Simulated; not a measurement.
## Molecular dynamics of C4H12OSi

input.yaml

```yaml
crystal:
  periodic: [false, false, false]
  atoms:
    - { symbol: Si, position_ang: [0.012672, -0.064331, 0.018831] }
    - { symbol: O, position_ang: [0.233969, -0.288089, 1.729841] }
    - { symbol: C, position_ang: [-1.05972, -0.386953, 2.41299] }
    - { symbol: H, position_ang: [-1.686295, -1.255779, 2.081522] }
    - { symbol: H, position_ang: [-0.847153, -0.530793, 3.497905] }
    - { symbol: H, position_ang: [-1.696051, 0.531668, 2.32003] }
    - { symbol: C, position_ang: [1.771544, 0.045261, -0.638954] }
    - { symbol: H, position_ang: [2.343109, -0.868534, -0.40672] }
    - { symbol: H, position_ang: [1.776856, 0.174971, -1.734046] }
    - { symbol: H, position_ang: [2.311641, 0.899099, -0.197481] }
    - { symbol: C, position_ang: [-0.934241, 1.524953, -0.37105] }
    - { symbol: H, position_ang: [-1.9935, 1.457861, -0.072753] }
    - { symbol: H, position_ang: [-0.492971, 2.39489, 0.143348] }
    - { symbol: H, position_ang: [-0.907489, 1.72937, -1.454745] }
    - { symbol: C, position_ang: [-0.893283, -1.522554, -0.772987] }
    - { symbol: H, position_ang: [-1.946168, -1.578143, -0.450768] }
    - { symbol: H, position_ang: [-0.888026, -1.424762, -1.871755] }
    - { symbol: H, position_ang: [-0.411993, -2.482235, -0.521008] }
basis:
  gaussian: { orbitals: STO-3G }
hamiltonian:
  xc: pbe
md:
  timestep: 0.5
  n_steps: 500
  ensemble: nvt_nose_hoover
  temperature: 3000.0
  initial_velocities: maxwell_boltzmann
  seed: 487502
  nose_hoover: { tau: 300.0, chain_length: 1 }
```

Run as:

```bash
$ dft run input.yaml --threads 1 --pin off --max-ram 2048MiB --backend cpu --events-out ev --progress --plain --runs-dir out
```

It starts from a relaxed structure.

Output, in part (step lines, the closing report, with atoms numbered from 0):

```
md step     0: t =     0.00 fs  T =  3000.0 K  F+E_penalty+E_count = -14086.62064384 eV  E_kin = 6.204480 eV  conserved = -14080.41616389 eV  (23 SCF iters)
md step     1: t =     0.50 fs  T =  2918.3 K  F+E_penalty+E_count = -14086.44399156 eV  E_kin = 6.035440 eV  conserved = -14080.40855173 eV  (26 SCF iters)
md step     2: t =     1.00 fs  T =  2705.4 K  F+E_penalty+E_count = -14085.99367655 eV  E_kin = 5.595104 eV  conserved = -14080.39857365 eV  (26 SCF iters)
md step     3: t =     1.50 fs  T =  2429.2 K  F+E_penalty+E_count = -14085.41350337 eV  E_kin = 5.023923 eV  conserved = -14080.38958563 eV  (26 SCF iters)
md step     4: t =     2.00 fs  T =  2153.4 K  F+E_penalty+E_count = -14084.83764351 eV  E_kin = 4.453579 eV  conserved = -14080.38407860 eV  (26 SCF iters)
md step     5: t =     2.50 fs  T =  1919.2 K  F+E_penalty+E_count = -14084.35169995 eV  E_kin = 3.969123 eV  conserved = -14080.38260450 eV  (26 SCF iters)
md step     6: t =     3.00 fs  T =  1740.1 K  F+E_penalty+E_count = -14083.98231321 eV  E_kin = 3.598790 eV  conserved = -14080.38357143 eV  (26 SCF iters)
md step     7: t =     3.50 fs  T =  1611.6 K  F+E_penalty+E_count = -14083.71781592 eV  E_kin = 3.333020 eV  conserved = -14080.38487043 eV  (28 SCF iters)
[... lines left out ...]
md step   497: t =   248.50 fs  T =  1955.4 K  F+E_penalty+E_count = -14083.31928996 eV  E_kin = 4.044054 eV  conserved = -14080.38595434 eV  (28 SCF iters)
md step   498: t =   249.00 fs  T =  1932.1 K  F+E_penalty+E_count = -14083.26708190 eV  E_kin = 3.995942 eV  conserved = -14080.38696174 eV  (28 SCF iters)
md step   499: t =   249.50 fs  T =  1910.9 K  F+E_penalty+E_count = -14083.21894795 eV  E_kin = 3.952126 eV  conserved = -14080.38769530 eV  (28 SCF iters)
md step   500: t =   250.00 fs  T =  1884.8 K  F+E_penalty+E_count = -14083.16032653 eV  E_kin = 3.898116 eV  conserved = -14080.38808118 eV  (26 SCF iters)
Total energy: -14083.16035749 eV, -517.5465972288 hartree
Atom 0 at    -0.052766    -0.126715    -0.033691 Å, force     2.262693    -2.489128     2.715882 eV/Å
Atom 1 at     0.299501    -0.171810     1.878595 Å, force    -3.292998     0.540560    -1.938414 eV/Å
Atom 2 at    -1.116695     0.044492     2.569763 Å, force     0.086612    -0.473574    -3.525200 eV/Å
Atom 3 at    -1.851703    -0.845106     2.320340 Å, force     1.801955     0.258992     1.989808 eV/Å
Atom 4 at    -0.817088     0.406383     3.594512 Å, force    -1.012659    -0.883236    -0.225288 eV/Å
Atom 5 at    -1.859519     0.791511     2.046549 Å, force     1.921114     0.219985     1.078379 eV/Å
Atom 6 at     1.658918    -0.103954    -0.906084 Å, force     1.524907     2.533778    -1.079235 eV/Å
Atom 7 at     2.624785    -0.250809    -0.330490 Å, force    -1.232470    -0.975467    -0.252833 eV/Å
Atom 8 at     1.743692    -0.525212    -1.965503 Å, force    -0.333946    -0.548746     1.652720 eV/Å
Atom 9 at     1.846675     0.965654    -1.185466 Å, force    -0.444162     0.056265     0.278155 eV/Å
Atom 10 at    -0.906850     1.500218    -0.253348 Å, force    -5.140271     0.576137     1.074220 eV/Å
Atom 11 at    -1.786479     1.520154     0.649860 Å, force     3.384848     0.772360    -2.110506 eV/Å
Atom 12 at    -0.304625     2.415626    -0.380101 Å, force     0.392794    -0.139969     1.067984 eV/Å
Atom 13 at    -1.663455     1.651353    -1.057975 Å, force     0.590560    -0.930751    -0.645445 eV/Å
Atom 14 at    -0.700369    -1.851007    -0.791635 Å, force     0.468994     0.425798     0.039799 eV/Å
Atom 15 at    -0.727399    -2.890243    -0.165734 Å, force    -0.524291     3.155071    -1.492151 eV/Å
Atom 16 at    -1.598491    -1.517273    -1.410315 Å, force     0.364709    -1.468236     0.923274 eV/Å
Atom 17 at     0.134507    -1.936356    -1.545109 Å, force    -0.818391    -0.629837     0.448853 eV/Å
Dipole moment:    -0.260767     0.110361    -0.212794 e Å
```

The steps, from the saved trajectory:

```tsv
time (fs)	T (K)	potential energy less start (eV)	conserved less start (meV/atom)
0	3000	0.000	0.00
8	1248	3.661	2.02
16	1451	3.236	1.56
24	888	4.407	1.70
32	1582	2.969	1.24
40	1419	3.322	1.59
48	1903	2.326	1.28
56	1398	3.399	1.83
64	1733	2.712	1.16
72	1697	2.816	1.53
80	1821	2.569	1.14
88	1130	4.029	1.70
96	1210	3.882	1.35
104	1682	2.934	1.54
112	1949	2.406	1.22
120	1427	3.522	1.49
128	1447	3.518	1.48
136	1665	3.111	1.78
144	1728	3.006	1.11
152	1538	3.444	1.57
160	1448	3.673	1.52
168	1748	3.109	1.66
176	1752	3.154	1.56
184	2240	2.188	1.27
192	1654	3.472	1.65
200	1388	4.081	1.84
208	1769	3.350	1.54
216	1703	3.545	1.68
224	1799	3.408	1.37
232	1418	4.270	2.13
240	1593	3.969	1.50
248	1989	3.227	1.72
```

The run went to its last step. The conserved energy stayed within 2.5 meV per atom of its start (net change 1.6 meV per atom), so there is no drift, though single steps change it by up to 21 meV in the whole system, a sign of fast motions only just resolved. The mean temperature of the second half is 44 % below the set value. A run of 0.25 ps of so small a system gives no equilibrium averages. Limits of this set-up: minimal basis.

The same pairs are bonded in the first frame and the last. Pairs count as bonded within 1.25 times the sum of covalent radii (0.12 Å more for H–H).

Last frame:

```xyz
18
Properties=species:S:1:pos:R:3
Si -0.053 -0.127 -0.034
O 0.299 -0.172 1.879
C -1.117 0.044 2.570
H -1.852 -0.845 2.320
H -0.817 0.406 3.595
H -1.859 0.791 2.046
C 1.659 -0.104 -0.906
H 2.625 -0.251 -0.331
H 1.744 -0.525 -1.966
H 1.847 0.966 -1.185
C -0.907 1.500 -0.253
H -1.786 1.520 0.650
H -0.305 2.416 -0.380
H -1.663 1.651 -1.058
C -0.700 -1.851 -0.792
H -0.727 -2.890 -0.166
H -1.599 -1.517 -1.410
H 0.135 -1.936 -1.545
```

Time of the run: 12 min on 1 thread of AMD EPYC 9R45 96-Core Processor (Zen 5), on a shared host, peak memory 0.12 GiB.
